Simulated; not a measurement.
Species: Cf4+. Configuration: [Rn] 5f8 (the NIST ground configuration). Calculated with a radial shooting solver on a logarithmic mesh with Libxc functionals: scalar-relativistic Kohn-Sham, exchange-only LDA, spin-unpolarised, spherical densities, point nucleus.

Normalised radial functions P(r) = r R(r), r in bohr:

r	4f	5s	6d
0.002794	0.0000	0.3026	0.0002
0.003817	0.0000	0.3228	0.0004
0.005214	0.0001	0.3195	0.0009
0.007067	0.0002	0.2789	0.0021
0.009655	0.0005	0.1825	0.0045
0.01308	0.0014	0.0260	0.0095
0.01788	0.0043	-0.1863	0.0197
0.02442	0.0124	-0.3932	0.0387
0.0331	0.0335	-0.4797	0.0698
0.04521	0.0873	-0.3172	0.1149
0.06128	0.2053	0.1140	0.1603
0.08372	0.4454	0.5878	0.1748
0.1144	0.8464	0.5823	0.1070
0.155	1.3488	-0.1238	-0.0525
0.2118	1.7795	-0.8997	-0.2190
0.287	1.8423	-0.6134	-0.2075
0.3921	1.4355	0.7090	0.0534
0.5356	0.7895	1.5852	0.3389
0.7259	0.2912	1.2358	0.3031
0.9917	0.0616	0.4719	-0.1054
1.344	0.0071	0.0919	-0.5668
1.836	0.0003	0.0074	-0.7822
2.508	0.0000	0.0002	-0.6479
3.4	0.0000	0.0000	-0.3435
4.644	0.0000	0.0000	-0.1032
6.294	0.0000	0.0000	-0.0160
8.599	0.0000	0.0000	-0.0009

4f: eigenvalue -561.60 eV, 0 radial nodes, <r> = 0.316 bohr, 90 % of the charge inside 0.485 bohr. 5s: eigenvalue -448.68 eV, 4 radial nodes at r = 0.0136, 0.0572, 0.149, 0.336 bohr, <r> = 0.588 bohr, 90 % of the charge inside 0.828 bohr. 6d (empty): eigenvalue -33.729 eV, 3 radial nodes at r = 0.142, 0.373, 0.928 bohr, <r> = 2.16 bohr, 90 % of the charge inside 3.15 bohr.

Time and hardware: the run behind this needed 0.22 s of wall time on one thread (processor not recorded).
